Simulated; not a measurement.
Program: an electronic-structure code. Geometries: PBE0-D4/def2-TZVP. ΔE: electronic, gas phase. CCSD(T)/CBS adds triple-zeta CCSD(T) − MP2 to the extrapolated MP2 energy (def2 sets, frozen cores). This one scheme is used for every species. Functionals use def2-TZVPP. Each species was taken in one conformer, which may not be the lowest.

Consider the formal exchange of groups at the Si–C bond: `B[SiH](C)S` + `C[SiH3]` → `B[SiH](S)[SiH2]C` + CH₄.

`B[SiH](C)S`:

Z-matrix (Å, degrees):
```
Si
C 1 1.874
S 1 2.149 2 111.2
B 1 2.008 2 114.1 3 121.8
H 1 1.497 2 108.3 3 -120.6
H 2 1.093 1 110.1 3 179.6
H 2 1.092 1 110.9 3 -60.2
H 2 1.092 1 110.8 3 60.0
H 3 1.344 1 95.7 2 -53.9
H 4 1.195 1 122.8 2 -139.9
H 4 1.197 1 119.8 2 42.2
```

`C[SiH3]`:

Cartesian coordinates in Å:
```
C 0.029 0.884 0.439
Si -0.026 -0.791 -0.393
H -0.355 0.822 1.460
H -0.577 1.609 -0.109
H 1.053 1.261 0.484
H 0.798 -1.778 0.356
H 0.500 -0.706 -1.782
H -1.422 -1.302 -0.455
```

`B[SiH](S)[SiH2]C`:

```xyz
14

B    -0.637    1.967    1.136
Si    0.931    1.120    0.257
S     2.193   -0.043    1.570
Si    0.014   -0.318   -1.376
C    -0.714   -1.835   -0.548
H    -1.173    1.454    2.075
H    -1.144    2.943    0.666
H     1.862    2.075   -0.403
H     1.165   -0.599    2.233
H     1.112   -0.707   -2.305
H    -1.029    0.391   -2.174
H    -1.091   -2.540   -1.292
H    -1.539   -1.564    0.114
H     0.050   -2.343    0.046
```

CH₄:

```xyz
5

C     0.000    0.000    0.000
H     0.802   -0.653    0.343
H     0.411    0.978   -0.251
H    -0.743    0.110    0.790
H    -0.470   -0.434   -0.882
```

```
       level  ΔE (kcal/mol)
      B2PLYP           -2.2
HF/CBS(def2)            1.9
```

Q: What does CCSD(T)/CBS give? (Estimate.)

A: Computed: -2.9 kcal/mol. The listed levels differ from it by 0.7, 4.8 kcal/mol.

Largest T1 diagnostic among the species: 0.013.

The D4 term adds −1.9 kcal/mol with B3LYP and −1.2 kcal/mol with PBE0; it sums over pairs of atoms, weighted by their polarisabilities, and B3LYP, whose exchange is more repulsive, gets the larger term. From PBE to PBE0 (25 % exact exchange), in def2-TZVPP and without D4, ΔE moves by +1.5 kcal/mol. In def2-TZVPP, CCSD(T) changes the Hartree–Fock value by −4.3 kcal/mol (the triples alone add −0.9 kcal/mol) and MP2 changes it by −3.6 kcal/mol.

B3LYP here is the variant with VWN-RPA as its local correlation; programs differ in this.

CCSD(T)/CBS has its own doubt, a few kJ/mol and more with outer-core shells, so smaller differences from it don't rank the levels.

Wall-clock times of runs on species here (5 to 14 atoms): PBE0-D4/def2-TZVPP single point (4 runs), 0.25 to 8.5 s each; PBE0-D4/def2-TZVP vibrational analysis (3 runs), 1.7 s to 5.8 min each; PBE0-D4/def2-TZVP relaxation (4 runs), 0.85 s to 1.8 min each; CCSD(T)/def2-TZVPP single point (4 runs), 0.55 s to 19 min each. They ran on 2 to 4 threads of various Arm Neoverse processors (where recorded). Some hosts were shared, and the program was a development build.
